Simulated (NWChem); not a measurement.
```tsv
	SMILES	formula	geometry optimised at
A	Cl[SiH](Cl)Cl	SiHCl3	PBE0/def2-SVP
B	FC(Cl)(Cl)Cl	CCl3F	PBE0/def2-SVP
C	FCC	C2H5F	PBE0/def2-SVP
D	C1C(C#C)C1	C5H6	PBE0/def2-SVP
```

Rank by dipole moment, lowest first, as NWChem gives it at B3LYP/6-31G*.

B (0.16 D), D (0.84 D), A (1.16 D), C (1.64 D)
